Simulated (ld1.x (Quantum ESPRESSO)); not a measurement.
**Building the PAW potential for Md (Z = 101) (LDA (PZ), scalar-relativistic).**

| Item | Value |
| --- | --- |
| Element | mendelevium (Md) |
| Generator | ld1.x (Quantum ESPRESSO) 7.5 |
| Type | PAW |
| Functional | LDA (PZ) |
| Relativity | scalar-relativistic |
| Frozen core | [Xe] 4f14 |
| Valence charge | 33 |
| Reference configuration | 5d10 5f13 6s2 6p6 6d1 7s1 7p0 |
| Partial waves | 6s (bound): rcut 2.00, rcutus 2.45 bohr; 7s (bound): rcut 2.00, rcutus 2.45 bohr; 6p (bound): rcut 2.20, rcutus 3.05 bohr; 7p (bound, empty): rcut 2.20, rcutus 3.05 bohr; 5d (bound): rcut 0.95, rcutus 1.30 bohr; 6d (bound): rcut 0.95, rcutus 1.30 bohr; 5f (bound): rcut 1.35, rcutus 1.40 bohr; 5f channel at 0.15 Ry: rcut 1.35, rcutus 1.40 bohr |
| Local potential | all-electron potential smoothed inside 1.05 bohr (lloc = -1) |
| Core correction | a·sin(br)/r model core inside 0.80 bohr |
| Augmentation charge | BESSEL, radius 1.05 bohr |

Poles of the logarithmic derivatives, all-electron (AE) and pseudo (PS). p: poles at -1.8, 2.7 (AE) and -1.8, 4.2 (PS) Ry. d: poles at 0.6 (AE) and 0.6, 5.0 (PS) Ry. f: poles at -0.4, 3.1 (AE) and -0.4, 3.1 (PS) Ry. Test radius 3.29 bohr.

* Configuration tests: test run stopped at test 4 of 9 (negative rho), 3 before it not solved; not counted: 5d10 5f13 6s2 6p6 6d0 7s2 7p0 (pseudo-atom not self-consistent, printed error +314 meV); 5d10 5f13 6s2 6p6 6d0 7s1 7p0 (pseudo-atom not self-consistent, printed error +11.0 eV); 5d10 5f13 6s2 6p6 6d0 7s0 7p0 (pseudo-atom not self-consistent, printed error -3069 eV)
* Lowest eigenvalue of the overlap operator: -1.26 (p channel); it is negative, so in a basis up to 400 Ry S is not positive definite and the file is unfit for use

The ghost test of this file was not conclusive. Its overlap operator is not positive definite in a basis up to 400 Ry (lowest eigenvalue s -0.14, p -1.26), so the file is unfit for use: the generalised eigenproblem breaks down once the basis is large enough, and its test numbers describe a broken file.

Cost: the calculation behind this took 8.8 s (wall time) on one thread (processor not recorded).
